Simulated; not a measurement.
Reaction (formal loss of a carbene): `FCOB[SiH3]` → `[CH]F` + `OB[SiH3]`

Gas-phase electronic energies from the program, PBE0-D4/def2-TZVP geometries. CBS: MP2 limit from def2 TZ/QZ plus the TZ coupled-cluster correction, frozen cores. This one scheme is used for every species. DFT in def2-TZVPP. B3LYP here is the variant with VWN-RPA as its local correlation; programs differ in this. HSE06 is defined as in plane-wave codes. Each species was taken in one conformer, which may not be the lowest.

```tsv
level	ΔE (eV)	difference from CCSD(T)/CBS
LDA (SPW92)	4.29	0.73
PBE-D4	3.74	0.18
BLYP-D4	3.47	-0.09
r2SCAN-D4	3.82	0.26
B97M-V	3.61	0.05
PBE0-D4	3.82	0.26
B3LYP-D4	3.59	0.03
r2SCANh-D4	3.83	0.27
r2SCAN0-D4	3.86	0.30
HSE06-D4	3.82	0.26
BHLYP-D4	3.67	0.11
CAM-B3LYP-D4	3.69	0.13
ωB97X-V	3.67	0.11
ωB97M-V	3.56	0.00
B2PLYP	3.56	0.00
PBE-QIDH	3.83	0.27
PBE	3.66	0.10
revPBE	3.39	-0.17
r2SCAN	3.79	0.23
PBE0	3.75	0.19
B3LYP	3.47	-0.09
r2SCANh	3.81	0.25
r2SCAN0	3.84	0.28
BHLYP	3.57	0.01
CAM-B3LYP	3.62	0.06
LC-ωPBE	3.76	0.20
HF/def2-SVP	3.38	-0.18
MP2/def2-SVP	3.83	0.27
CCSD/def2-SVP	3.58	0.02
CCSD(T)/def2-SVP	3.60	0.04
HF/def2-TZVPP	3.19	-0.37
MP2/def2-TZVPP	3.77	0.21
SCS-MP2/def2-TZVPP	3.61	0.05
CCSD/def2-TZVPP	3.50	-0.06
CCSD(T)/def2-TZVPP	3.52	-0.04
HF/def2-QZVPP	3.18	-0.38
SCS-MP2/def2-QZVPP	3.62	0.06
HF/CBS(def2)	3.18	-0.38
MP2/CBS(def2)	3.80	0.24
CCSD/CBS(def2)	3.53	-0.03
CCSD(T)/CBS	3.56	0
```

Largest T1 diagnostic among the species: 0.018.

From BLYP to BHLYP (50 % exact exchange), in def2-TZVPP and without D4, ΔE moves by +0.27 eV. The D4 term adds +0.12 eV with B3LYP and +0.07 eV with PBE0; it sums over pairs of atoms, weighted by their polarisabilities, and B3LYP, whose exchange is more repulsive, gets the larger term.

CCSD(T)/CBS has its own doubt, a few kJ/mol and more with outer-core shells, so smaller differences from it don't rank the levels.

Wall-clock times of runs on species here (3 to 11 atoms): CCSD(T)/def2-SVP single point (3 runs), 0.46 to 7 s each; CAM-B3LYP-D4/def2-TZVPP single point (3 runs), 0.7 to 4.4 s each; wB97X-V/def2-TZVPP single point (3 runs), 1.5 to 6.5 s each; PBE0-D4/def2-TZVP vibrational analysis (3 runs), 5.5 s to 2.7 min each. They ran on 2 to 4 threads of Arm Neoverse V1 or virtual AMD Turin (where recorded). Some hosts were shared with other jobs. The program was a development build.
